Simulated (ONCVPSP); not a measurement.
**hafnium (Hf): ONCV pseudisation with LDA (Perdew-Zunger), scalar-relativistic reference atom.**

```
Element                 : Hf (Z = 72)
Generator               : ONCVPSP 4.0.1
Type                    : optimised norm-conserving Vanderbilt (ONCV)
Functional              : LDA (Perdew-Zunger)
Relativity              : scalar-relativistic
Frozen core             : [Kr] 4d10 4f14
Valence charge          : 12
Reference configuration : 5s2 5p6 5d2 6s1 (charge +1)
Partial waves           : 5s+6s: rc 1.95 bohr, ncon 4, nbas 7, qcut 6.1 1/bohr, 2 projectors; 5p: rc 2.00 bohr, ncon 4, nbas 7, qcut 8.6 1/bohr, 2 projectors, debl 3.9 Ha; 5d: rc 2.30 bohr, ncon 3, nbas 7, qcut 6.2 1/bohr, local; f scattering state at 0.07 Ha: rc 2.45 bohr, ncon 4, nbas 9, qcut 4.8 1/bohr, 3 projectors, debl 1.9 Ha
Local potential         : the d channel
Core correction         : none
```

All-electron outer shells of the reference configuration (LDA (Perdew-Zunger), scalar-relativistic, ld1.x):

```tsv
shell	level (eV)	outermost node (bohr)	outermost maximum (bohr)
5s	-74.20	0.55	1.01
5p	-42.74	0.60	1.16
4f	-24.07	–	0.45
6s	-11.26	1.36	2.75
5d	-9.48	0.67	1.67
```

Q: Does the generator finish with these settings?

A: No. ONCVPSP 4.0.1 stopped with "test_data: rc < rc(lloc) for l = 0. Not allowed.": the input breaks a rule of the program: no channel may have a smaller radius than the local channel.

Time and hardware: the ONCVPSP run behind this lasted 0.01 s of wall time on one thread (processor not recorded).
